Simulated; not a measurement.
The same substitution along the group Mg, Zn, Cd.

Program: an electronic-structure code. Geometries: PBE0-D4/def2-TZVP. ΔE: electronic, gas phase. CCSD(T)/CBS is the MP2 limit (def2-TZVPP, def2-QZVPP) plus CCSD(T) − MP2 in def2-TZVPP, frozen cores. DFT in def2-TZVPP. def2 core potentials past Kr. For Cd, Mg outer-core shells are correlated without core-valence functions, which leaves a few kJ/mol of doubt a bond. Scalar relativity is left out up to krypton. One conformer a species, not always the lowest.

```
                                                               reaction  CCSD(T)/CBS(def2) (eV)
`C[CH2][Mg][CH2]C` + `FC1N[SiH2]1` → `CN1[SiH2]C1F` + `C[CH2][Mg][CH3]`                       ?
`C[CH2][Zn][CH2]C` + `FC1N[SiH2]1` → `CN1[SiH2]C1F` + `C[CH2][Zn][CH3]`                    0.03
`C[CH2][Cd][CH2]C` + `FC1N[SiH2]1` → `CN1[SiH2]C1F` + `C[CH2][Cd][CH3]`                    0.04
```

Task: Fill in the missing values. (Best estimate.)

Result: The calculation gave: `C[CH2][Mg][CH2]C` + `FC1N[SiH2]1` → `CN1[SiH2]C1F` + `C[CH2][Mg][CH3]`: -0.02 eV.

Largest T1 diagnostic: 0.013, for `FC1N[SiH2]1`.

Wall times of runs on species here: PBE0-D4/def2-TZVP vibrational analysis (7 runs), 86 s to 3.1 min each. They ran on 2 to 4 threads of various AMD EPYC and Arm Neoverse processors, plus one NVIDIA H100 GPU for 4 of the runs. Shared hosts and GPUs; development build.
